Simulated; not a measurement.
An input meant for `c1csc(-c2ccc(-c3ccc(-c4ccc(-c5ccc(-c6ccc(-c7ccc(-c8ccc(-c9cccs9)s8)s7)s6)s5)s4)s3)s2)c1` (charge 0, triplet).

Input and output for `c1csc(-c2ccc(-c3ccc(-c4ccc(-c5ccc(-c6ccc(-c7ccc(-c8ccc(-c9cccs9)s8)s7)s6)s5)s4)s3)s2)c1`.

```yaml
crystal:
  periodic: [false, false, false]
  atoms:
    - {symbol: C, position_ang: [16.376759, -0.741705, -0.757251]}
    - {symbol: C, position_ang: [16.011719, -1.467683, -1.876693]}
    - {symbol: S, position_ang: [14.293730, -1.500134, -2.082060]}
    - {symbol: C, position_ang: [14.035838, -0.531954, -0.644281]}
    - {symbol: C, position_ang: [12.709189, -0.160049, -0.207294]}
    - {symbol: C, position_ang: [12.353629, 0.677199, 0.852115]}
    - {symbol: C, position_ang: [10.957398, 0.828018, 1.008184]}
    - {symbol: C, position_ang: [10.207914, 0.111875, 0.071216]}
    - {symbol: C, position_ang: [8.778783, 0.029680, -0.075781]}
    - {symbol: C, position_ang: [8.018587, -0.715568, -0.981285]}
    - {symbol: C, position_ang: [6.624695, -0.544937, -0.823872]}
    - {symbol: C, position_ang: [6.281958, 0.335900, 0.205998]}
    - {symbol: C, position_ang: [4.982539, 0.751883, 0.659338]}
    - {symbol: C, position_ang: [4.648895, 1.685391, 1.646323]}
    - {symbol: C, position_ang: [3.259123, 1.840387, 1.834462]}
    - {symbol: C, position_ang: [2.488136, 1.029386, 0.994428]}
    - {symbol: C, position_ang: [1.054385, 0.934240, 0.919677]}
    - {symbol: C, position_ang: [0.098989, 1.682769, 1.616171]}
    - {symbol: C, position_ang: [-1.230714, 1.325825, 1.307486]}
    - {symbol: C, position_ang: [-1.332548, 0.296012, 0.366010]}
    - {symbol: C, position_ang: [-2.508455, -0.318392, -0.185352]}
    - {symbol: C, position_ang: [-2.614818, -1.356748, -1.116902]}
    - {symbol: C, position_ang: [-3.946393, -1.704191, -1.429615]}
    - {symbol: C, position_ang: [-4.898499, -0.939730, -0.746061]}
    - {symbol: C, position_ang: [-6.333190, -1.017118, -0.827434]}
    - {symbol: C, position_ang: [-7.113784, -1.852090, -1.634004]}
    - {symbol: C, position_ang: [-8.502181, -1.660772, -1.465075]}
    - {symbol: C, position_ang: [-8.823886, -0.675369, -0.526616]}
    - {symbol: C, position_ang: [-10.116337, -0.208002, -0.102049]}
    - {symbol: C, position_ang: [-10.441090, 0.752950, 0.859269]}
    - {symbol: C, position_ang: [-11.831488, 0.959148, 1.007121]}
    - {symbol: C, position_ang: [-12.606755, 0.161415, 0.162757]}
    - {symbol: C, position_ang: [-14.046562, 0.113966, 0.045929]}
    - {symbol: C, position_ang: [-14.997231, 0.858173, 0.746353]}
    - {symbol: C, position_ang: [-16.334907, 0.553664, 0.371844]}
    - {symbol: C, position_ang: [-16.410117, -0.418070, -0.609716]}
    - {symbol: S, position_ang: [-14.839035, -0.968103, -1.082108]}
    - {symbol: S, position_ang: [-11.577202, -0.854777, -0.824970]}
    - {symbol: S, position_ang: [-7.360343, 0.014156, 0.149987]}
    - {symbol: S, position_ang: [-4.105222, 0.224297, 0.297226]}
    - {symbol: S, position_ang: [0.266457, -0.228211, -0.129751]}
    - {symbol: S, position_ang: [3.526896, 0.066079, -0.038647]}
    - {symbol: S, position_ang: [7.728799, 0.953216, 0.982862]}
    - {symbol: S, position_ang: [11.274179, -0.762817, -1.012035]}
    - {symbol: C, position_ang: [15.259912, -0.210624, -0.055564]}
    - {symbol: H, position_ang: [17.421179, -0.598267, -0.448064]}
    - {symbol: H, position_ang: [16.655788, -1.986805, -2.596383]}
    - {symbol: H, position_ang: [13.096552, 1.169836, 1.492953]}
    - {symbol: H, position_ang: [10.492115, 1.446605, 1.788366]}
    - {symbol: H, position_ang: [8.475390, -1.369171, -1.737473]}
    - {symbol: H, position_ang: [5.870754, -1.046844, -1.446269]}
    - {symbol: H, position_ang: [5.409338, 2.240539, 2.213288]}
    - {symbol: H, position_ang: [2.814195, 2.524087, 2.569262]}
    - {symbol: H, position_ang: [0.369791, 2.473842, 2.327664]}
    - {symbol: H, position_ang: [-2.113320, 1.804427, 1.754550]}
    - {symbol: H, position_ang: [-1.734464, -1.848009, -1.554628]}
    - {symbol: H, position_ang: [-4.220740, -2.497183, -2.137682]}
    - {symbol: H, position_ang: [-6.677465, -2.579901, -2.330652]}
    - {symbol: H, position_ang: [-9.269727, -2.225370, -2.012897]}
    - {symbol: H, position_ang: [-9.677018, 1.289010, 1.439709]}
    - {symbol: H, position_ang: [-12.270990, 1.674647, 1.714585]}
    - {symbol: H, position_ang: [-14.727140, 1.602178, 1.507535]}
    - {symbol: H, position_ang: [-17.220393, 1.034622, 0.809596]}
    - {symbol: H, position_ang: [-17.301224, -0.844504, -1.085485]}
    - {symbol: H, position_ang: [15.339625, 0.387690, 0.861688]}
basis:
  gaussian: {orbitals: 6-31G, fitting: {mean_field: def2-universal-jkfit}}
magnetization: {spin_polarized: true, initial_magnetization: 2}
hamiltonian: {xc: {name: HF}}
correlation: {active_space: {window: {electrons: 2, orbitals: 1}}}
scf: {omitted_lower_state_checks: [starts]}
output: {forces: true}
```

```sh
$ dft run in.yaml --threads 4 --pin off --events-out ev --progress --plain --max-ram 46080MiB --backend cuda --devices 0, --max-vram 37GiB
```

Shortened log:

```
Error: invalid value for `correlation.active_space`: it starts from restricted Hartree–Fock orbitals; set hamiltonian.xc: hf without magnetization.spin_polarized
```

The run behind this (65 atoms in its input) lasted 0.05 s of wall time on one NVIDIA H100 GPU, with 4 threads of AMD EPYC 7R13. The host and GPU were shared, so the time is rough. The program was a development build.
